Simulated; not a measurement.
Pd III, configuration [Kr] 4d8.

Calculated with a radial shooting solver on a logarithmic mesh with Libxc functionals: Dirac Kohn-Sham, exchange-only LDA, spin-unpolarised, spherical densities, point nucleus; open shells fill j = l - 1/2 first.

Energy parts (eV):
| part | energy |
|---|---|
| total | -137059.008 |
| kinetic | 143213.096 |
| electron-nucleus | -331482.469 |
| Hartree | 54864.167 |
| exchange | -3653.802 |

Orbitals (lengths in bohr, moments of r in powers of bohr; r(max) is where P^2 peaks; r(90%) holds 90 % of the orbital's charge):
1s1/2: occ. 2; eigenvalue (eV) -24144.55; r(90%) 0.0572; r(max) 0.02068; <r^2> 0.001374; small-component weight 2.83e-02
2s1/2: occ. 2; eigenvalue (eV) -3545.117; r(90%) 0.214; r(max) 0.1171; <r^2> 0.02255; small-component weight 5.90e-03
2p1/2: occ. 2; eigenvalue (eV) -3291.951; r(90%) 0.192; r(max) 0.09052; <r^2> 0.01687; small-component weight 5.92e-03
2p3/2: occ. 4; eigenvalue (eV) -3132.818; r(90%) 0.199; r(max) 0.09470; <r^2> 0.01820; small-component weight 5.69e-03
3s1/2: occ. 2; eigenvalue (eV) -657.9856; r(90%) 0.560; r(max) 0.3424; <r^2> 0.1652; small-component weight 1.64e-03
3p1/2: occ. 2; eigenvalue (eV) -557.9802; r(90%) 0.561; r(max) 0.3287; <r^2> 0.1608; small-component weight 1.59e-03
3p3/2: occ. 4; eigenvalue (eV) -530.2426; r(90%) 0.576; r(max) 0.3386; <r^2> 0.1701; small-component weight 1.53e-03
3d3/2: occ. 4; eigenvalue (eV) -352.4854; r(90%) 0.565; r(max) 0.2803; <r^2> 0.1513; small-component weight 1.41e-03
3d5/2: occ. 6; eigenvalue (eV) -346.9497; r(90%) 0.570; r(max) 0.2832; <r^2> 0.1542; small-component weight 1.40e-03
4s1/2: occ. 2; eigenvalue (eV) -108.7890; r(90%) 1.37; r(max) 0.8496; <r^2> 1.006; small-component weight 4.15e-04
4p1/2: occ. 2; eigenvalue (eV) -77.6613; r(90%) 1.50; r(max) 0.8900; <r^2> 1.176; small-component weight 3.60e-04
4p3/2: occ. 4; eigenvalue (eV) -73.0906; r(90%) 1.55; r(max) 0.9152; <r^2> 1.249; small-component weight 3.42e-04
4d3/2: occ. 4; eigenvalue (eV) -26.3204; r(90%) 2.18; r(max) 1.070; <r^2> 2.268; small-component weight 2.05e-04
4d5/2: occ. 4; eigenvalue (eV) -25.7943; r(90%) 2.20; r(max) 1.081; <r^2> 2.326; small-component weight 2.01e-04

The highest occupied level is 4d5/2 at -25.794 eV. Summed over all electrons, <r^2> = 30.75 bohr^2, which gives a Langevin (diamagnetic) susceptibility term of -24.4 x 10^-6 cm^3/mol. The density falls to 0.001 e/bohr^3 at r = 3.39 bohr. For comparison, the ionisation energy in NIST's Atomic Spectra Database is 32.930 eV (semi-empirical). In exact Kohn-Sham theory the highest level is minus the ionisation energy, but local and semilocal functionals leave it too shallow, through self-interaction and a potential that decays too fast; potentials with the right tail come closer.

Beside tabulated values, note that spin-unpolarised runs miss the spin-polarisation part of the exchange energy of open shells.

The calculation behind this took 0.13 s of wall time on one thread (processor not recorded).
